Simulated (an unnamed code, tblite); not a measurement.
Series SiMe2X2: gap (eV) at several levels, gas phase, relaxed structures; the unnamed code, xTB through tblite. A dash marks a value that wasn't run or was left out as unsound. The structures are stationary points that may keep the symmetry of their start.

```csv
species,state,geometry,GFN2-xTB,PBE-D4/def2-SVP,r2SCAN-D4/def2-TZVP,B3LYP-D4/6-31G,PBE0-D4/def2-SVP,PBE0-D4/def2-TZVP
SiF2Me2 (C2H6F2Si),singlet,PBE0-D4/def2-SVP,7.47,8.06,8.84,10.27,10.41,9.92
Si(OH)2Me2 (C2H8O2Si),singlet,PBE-D4/def2-SVP,7.81,6.90,7.66,8.95,9.43,8.94
Si(CCH)2Me2 (C6H8Si),singlet,PBE0-D4/def2-SVP,4.82,5.62,5.97,7.68,7.79,7.65
Si(NCO)2Me2 (C4H6N2O2Si),singlet,PBE-D4/def2-SVP,4.94,6.38,6.91,8.19,8.73,8.64
Si(OAc)2Me2 (C6H12O4Si),singlet,r2SCAN-D4/def2-SVP,4.67,5.11,5.74,7.34,7.96,7.92
SiEt2Me2 (C6H16Si),singlet,B3LYP-D4/def2-SVP,6.93,6.97,7.45,9.23,9.10,8.53
SiMe2(OiPr)2 (C8H20O2Si),singlet,r2SCAN-D4/def2-SVP,6.90,6.34,6.96,–,8.68,8.23
Si(NMeEt)2Me2 (C8H22N2Si),singlet,PBE-D4/def2-SVP,6.00,4.99,5.51,7.00,7.15,6.75
SiMe2(SiMe3)2 (C8H24Si3),singlet,PBE-D4/def2-SVP,4.10,5.38,5.55,–,7.23,6.88
Si(tBu)2Me2 (C10H24Si),singlet,PBE-D4/def2-SVP,6.12,6.29,6.66,8.31,8.35,7.85
```

Over the 8 species that have every level, the mean is 6.10 at GFN2-xTB, 6.29 at PBE-D4/def2-SVP, 6.84 at r2SCAN-D4/def2-TZVP, 8.37 at B3LYP-D4/6-31G, 8.61 at PBE0-D4/def2-SVP, 8.27 at PBE0-D4/def2-TZVP. Orbital gaps grow with the share of exact exchange and aren't one observable across functionals.
